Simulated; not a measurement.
Species: No+. Configuration: [Rn] 5f14 7s1 (the NIST ground configuration).

All-electron calculation, Dirac Kohn-Sham, PBE, spin-unpolarised, spherical densities, point nucleus. Program: a radial shooting solver on a logarithmic mesh with Libxc functionals.

Energy parts (eV):
total: -1001700.43
kinetic: 1320742.86
electron-nucleus: -2673758.89
Hartree: 367208.79
exchange-correlation: -15893.20

Orbitals (lengths in bohr, moments of r in powers of bohr; r(max) is where P^2 peaks):
| orbital | occ. | eigenvalue (eV) | <1/r> | <r^2> | r(max) |
|---|---|---|---|---|---|
| 1s1/2 | 2 | -150006.1 | 151.4 | 0.0001916 | 0.006594 |
| 2s1/2 | 2 | -29182.98 | 39.23 | 0.002774 | 0.04101 |
| 2p1/2 | 2 | -28206.86 | 38.99 | 0.001864 | 0.02829 |
| 2p3/2 | 4 | -21706.97 | 25.71 | 0.003020 | 0.03864 |
| 3s1/2 | 2 | -7599.421 | 14.02 | 0.01808 | 0.1167 |
| 3p1/2 | 2 | -7160.504 | 13.87 | 0.01608 | 0.1073 |
| 3p3/2 | 4 | -5622.408 | 10.34 | 0.02210 | 0.1276 |
| 3d3/2 | 4 | -4966.416 | 10.24 | 0.01636 | 0.09730 |
| 3d5/2 | 6 | -4676.458 | 9.621 | 0.01792 | 0.1025 |
| 4s1/2 | 2 | -2048.838 | 5.998 | 0.08222 | 0.2587 |
| 4p1/2 | 2 | -1846.188 | 5.870 | 0.08105 | 0.2539 |
| 4p3/2 | 4 | -1424.929 | 4.662 | 0.1064 | 0.2920 |
| 4d3/2 | 4 | -1115.401 | 4.491 | 0.1031 | 0.2784 |
| 4d5/2 | 6 | -1041.727 | 4.271 | 0.1107 | 0.2888 |
| 4f5/2 | 6 | -633.8431 | 4.038 | 0.09902 | 0.2401 |
| 4f7/2 | 8 | -613.1365 | 3.956 | 0.1025 | 0.2445 |
| 5s1/2 | 2 | -477.9980 | 2.728 | 0.3329 | 0.5241 |
| 5p1/2 | 2 | -393.8168 | 2.609 | 0.3539 | 0.5342 |
| 5p3/2 | 4 | -282.9469 | 2.142 | 0.4657 | 0.6094 |
| 5d3/2 | 4 | -162.4417 | 1.923 | 0.5582 | 0.6423 |
| 5d5/2 | 6 | -146.2293 | 1.833 | 0.6040 | 0.6656 |
| 5f5/2 | 6 | -13.9136 | 1.303 | 1.330 | 0.7778 |
| 5f7/2 | 8 | -11.5805 | 1.255 | 1.467 | 0.7951 |
| 6s1/2 | 2 | -70.6243 | 1.123 | 1.631 | 1.097 |
| 6p1/2 | 2 | -45.6425 | 0.9920 | 2.050 | 1.188 |
| 6p3/2 | 4 | -29.1034 | 0.7831 | 3.075 | 1.419 |
| 7s1/2 | 1 | -9.8128 | 0.3669 | 13.10 | 2.937 |

The highest occupied level is 7s1/2 at -9.813 eV. The density falls to 0.001 e/bohr^3 at r = 4.30 bohr. Summed over all electrons, <r^2> = 65.17 bohr^2, which gives a Langevin (diamagnetic) susceptibility term of -51.6 x 10^-6 cm^3/mol. For comparison, the ionisation energy in NIST's Atomic Spectra Database is 12.93 eV (theoretical). In exact Kohn-Sham theory the highest level is minus the ionisation energy, but local and semilocal functionals leave it too shallow, through self-interaction and a potential that decays too fast; potentials with the right tail come closer.

Beside tabulated values, note that spin-unpolarised runs miss the spin-polarisation part of the exchange energy of open shells.

The calculation behind this took 0.3 s of wall time on one thread (processor not recorded).
